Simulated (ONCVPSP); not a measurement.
**Pseudopotential generation for Se: ONCV, PW91, scalar-relativistic.**

```json
{"Element": "Se (Z = 34)", "Generator": "ONCVPSP 4.0.1", "Type": "optimised norm-conserving Vanderbilt (ONCV)", "Functional": "PW91", "Relativity": "scalar-relativistic", "Frozen core": "[Ar]", "Valence charge": "16", "Reference configuration": "3d10 4s2 4p4", "Partial waves": "4s: rc 1.65 bohr, ncon 3, nbas 8, qcut 3.7 1/bohr, 1 projector; 4p: rc 0.70 bohr, ncon 4, nbas 8, qcut 11 1/bohr, 2 projectors, debl 3.9 Ha; 3d: rc 0.70 bohr, ncon 3, nbas 8, qcut 22.9 1/bohr, local", "Local potential": "the d channel", "Core correction": "Teter function, fcfact 5.5, rcfact 1.6"}
```

All-electron outer shells of the reference configuration (PW91, scalar-relativistic, ld1.x):

```
shell  level (eV)  outermost node (bohr)  outermost maximum (bohr)
   3s     -213.51                   0.24                      0.50
   3p     -153.04                   0.21                      0.50
   3d      -53.22                      –                      0.45
   4s      -17.36                   0.70                      1.51
   4p       -6.56                   0.74                      1.80
```

Task: Does this generation succeed?

Result: No. ONCVPSP 4.0.1 stopped with "oncvpsp: lschvkbb ERROR 2 1 100": the bound-state solver with the separable projectors failed. The 4p radius of 0.70 bohr lies inside the outermost node of the all-electron wave at 0.74 bohr.

Run time: the ONCVPSP run behind this lasted 1.9 s of wall time on one thread (processor not recorded).
